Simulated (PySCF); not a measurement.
Species: C₃HF₂N₂ (charge -1).
Bonds: F1–C2, C2–C3 (aromatic), C3–N4 (aromatic), N4–C5 (aromatic), C5–F6, C5–N7 (aromatic), C2–N7 (aromatic). Hydrogens: H8 on C3.

The same species was optimised twice, with GFN2-xTB and with PBE0-D3(BJ)/def2-SVP (PySCF), and the same property calculations (PySCF, gas phase) were run on both structures.

```
  coordinate  GFN2-xTB  PBE0-D3(BJ)/def2-SVP  change
   F1–C2 (Å)     1.369                 1.351  -0.018
   C2–C3 (Å)     1.367                 1.382  +0.015
   C3–N4 (Å)     1.368                 1.381  +0.013
   C5–F6 (Å)     1.358                 1.350  -0.008
   C2–N7 (Å)     1.352                 1.344  -0.008
   C5–N7 (Å)     1.326                 1.333  +0.007
   N4–C5 (Å)     1.319                 1.315  -0.004
N4–C5–N7 (°)     118.6                 119.4    +0.8
F6–C5–N7 (°)     120.5                 119.8    -0.7
F1–C2–N7 (°)     121.1                 120.6    -0.5
C3–N4–C5 (°)     102.2                 101.7    -0.5
C2–C3–N4 (°)     107.4                 107.0    -0.4
C3–C2–N7 (°)     111.5                 111.8    +0.3
F1–C2–C3 (°)     127.3                 127.6    +0.3
C2–N7–C5 (°)     100.3                 100.1    -0.2
```

Rotational constants: A = 7632, B = 2082, C = 1636 MHz (GFN2-xTB) against A = 7538, B = 2108, C = 1647 MHz (PBE0-D3(BJ)/def2-SVP). Point groups within 0.08 Å: Cs and Cs.

On the GFN2-xTB structure: HOMO (eV) -0.76 [PBE0/pcSseg-1]; LUMO (eV) 6.77 [PBE0/pcSseg-1]; GIAO shielding of F1 (ppm) 336.1 [PBE0/pcSseg-1]; GIAO shielding of C2 (ppm) 25.5 [PBE0/pcSseg-1]; GIAO shielding of C3 (ppm) 91.3 [PBE0/pcSseg-1]; GIAO shielding of N4 (ppm) 27.6 [PBE0/pcSseg-1]; GIAO shielding of C5 (ppm) 26.8 [PBE0/pcSseg-1]; GIAO shielding of F6 (ppm) 306.3 [PBE0/pcSseg-1]; GIAO shielding of N7 (ppm) 37.3 [PBE0/pcSseg-1].

Question: What do these properties become on the PBE0-D3(BJ)/def2-SVP structure?

Answer: 
```
                                    property          level  on GFN2-xTB  on PBE0-D3(BJ)/def2-SVP  change
                                   HOMO (eV)  PBE0/pcSseg-1        -0.76                    -0.67   +0.09
                                   LUMO (eV)  PBE0/pcSseg-1         6.77                     6.74   -0.03
energy, GFN2-xTB geometry as zero (kcal/mol)  PBE0/pcSseg-1          0.0                     -0.3    -0.3
                  GIAO shielding of F1 (ppm)  PBE0/pcSseg-1        336.1                    335.6    -0.5
                  GIAO shielding of C2 (ppm)  PBE0/pcSseg-1         25.5                     25.0    -0.5
                  GIAO shielding of C3 (ppm)  PBE0/pcSseg-1         91.3                     90.4    -0.9
                  GIAO shielding of N4 (ppm)  PBE0/pcSseg-1         27.6                     27.5    -0.1
                  GIAO shielding of C5 (ppm)  PBE0/pcSseg-1         26.8                     27.6    +0.8
                  GIAO shielding of F6 (ppm)  PBE0/pcSseg-1        306.3                    306.2    -0.1
                  GIAO shielding of N7 (ppm)  PBE0/pcSseg-1         37.3                     39.0    +1.7
```

The heavy atoms differ by 0.013 Å rms after alignment. Among bonds between heavy atoms F1–C2 changes most (-0.018 Å). Changes are differences of the printed values. Neither structure is proved a minimum here. Geometry: PBE0-D3(BJ)/def2-SVP; no solvent, vibrations or thermal averaging. The geometry's basis has no diffuse functions, a weakness for an anion.

Wall time of the runs with 8 atoms in the input: PBE0/pcSseg-1 NMR shielding (2 runs), 7.1 to 7.8 s each; PBE0-D3(BJ)/def2-SVP geometry optimisation, 28 s. They ran on one thread (processor not recorded). The times give a sense of scale, and aren't a controlled comparison.
